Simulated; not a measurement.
Stretching the Ge1–H3 bond in BrGeH3 (SMILES [GeH3][Br]) (multiplicity 1 held, fragments rigid). Energies count from the point at 1.533 Å.
Geometry at that point (charge 0, multiplicity 1):
```xyz
5

Ge    -1.14560     0.04679     0.00463
Br     1.18424    -0.04837    -0.00479
H     -1.53994     1.48382    -0.35410
H     -1.60696    -0.33232     1.41625
H     -1.64237    -0.95589    -1.04279
```

Restricted levels (R-, RO-) in cc, def2 and unpolarised 6-31G sets keep to the state of the molecule at rest. U- levels take the lowest unrestricted solution at each point, which mixes spins at long bonds. Active spaces are followed from a long bond inwards. Levels need not reach the same state.

Correlated levels freeze the cores. Filled d and f shells under p-block atoms count as core.

Run with an electronic-structure code (Gaussian orbitals). Values without a source in brackets are computed.

| level | energy at R = 4.905 Å (kcal/mol) |
|---|---|
| U-HF/cc-pVTZ | 68.31 |
| R-PBE/cc-pVTZ | 109.56 |
| U-PBE/cc-pVTZ | 82.32 |
| R-B3LYP/cc-pVTZ | 120.97 |
| R-wB97X-V/cc-pVTZ | (withheld) |
| U-wB97X-V/cc-pVTZ | 88.32 |
| R-CCSD/cc-pVTZ | 98.12 |
| FIC-NEVPT4(SD) on CASSCF(2,2)/cc-pVTZ | 86.38 |
| FIC-MRCISD+Q on CASSCF(2,2)/cc-pVTZ | 86.90 |

At this distance R-CCSD ends too high (98.12 kcal/mol, against 86.38 and 86.90 from the two multireference levels): this is a failure of coupled cluster on a closed-shell reference for a broken bond, not the bond's true energy.

Task: Some entries are withheld; supply them.

Result: 
- R-wB97X-V/cc-pVTZ, energy at R = 4.905 Å (kcal/mol): 153.41

Doubts at one or more of the structures used: a spin-contaminated determinant (U-HF/cc-pVTZ, U-PBE/cc-pVTZ, U-wB97X-V/cc-pVTZ); a restricted determinant that unrestricted orbitals would lower (R-PBE/cc-pVTZ, R-B3LYP/cc-pVTZ, R-wB97X-V/cc-pVTZ, R-CCSD/cc-pVTZ); other coupled-cluster roots lie near (R-CCSD/cc-pVTZ); T1 above 0.05 (R-CCSD/cc-pVTZ).

The program is a code for electronic structure.
